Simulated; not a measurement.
All-electron atom: Tc4+ in [Kr] 4d3 (the NIST ground configuration). All-electron calculation, Dirac Kohn-Sham, LDA (Slater exchange, VWN5 correlation), spin-unpolarised, spherical densities, finite nucleus; open shells fill j = l - 1/2 first; Fermi nuclear charge, rms radius 4.4112 fm. Program: a radial shooting solver on a logarithmic mesh with Libxc functionals.

Unscreened Slater integrals over Kohn-Sham orbitals (hartree). Large and small components are both included. Empty in this configuration: 4d5/2.

integral           value
F0(4d3/2,4d3/2)  0.62873
F2(4d3/2,4d3/2)  0.32027
F0(4d3/2,4p3/2)  0.69247
F2(4d3/2,4p3/2)  0.34726
G1(4d3/2,4p3/2)  0.43744
G3(4d3/2,4p3/2)  0.26879
F0(4d3/2,4p1/2)  0.69859
G1(4d3/2,4p1/2)  0.43453
F0(4d3/2,4s1/2)  0.71686
G2(4d3/2,4s1/2)  0.32027
F0(4d3/2,4d5/2)  0.62647
F2(4d3/2,4d5/2)  0.31917
G2(4d3/2,4d5/2)  0.31905
G4(4d3/2,4d5/2)  0.21063
F0(4p3/2,4p3/2)  0.78190
F2(4p3/2,4p3/2)  0.41170
F0(4p3/2,4p1/2)  0.79110
G2(4p3/2,4p1/2)  0.41561
F0(4p3/2,4s1/2)  0.81844
G1(4p3/2,4s1/2)  0.55418
F0(4p3/2,4d5/2)  0.68935
F2(4p3/2,4d5/2)  0.34493
G1(4p3/2,4d5/2)  0.43367
G3(4p3/2,4d5/2)  0.26642
F0(4p1/2,4p1/2)  0.80073
F0(4p1/2,4s1/2)  0.82930
G1(4p1/2,4s1/2)  0.56574
F0(4p1/2,4d5/2)  0.69536
G3(4p1/2,4d5/2)  0.26403
F0(4s1/2,4s1/2)  0.86158
F0(4s1/2,4d5/2)  0.71333
G2(4s1/2,4d5/2)  0.31637
F0(4d5/2,4d5/2)  0.62423
F2(4d5/2,4d5/2)  0.31812
F4(4d5/2,4d5/2)  0.21002

Cost: the calculation behind this took 0.16 s of wall time on one thread (processor not recorded).
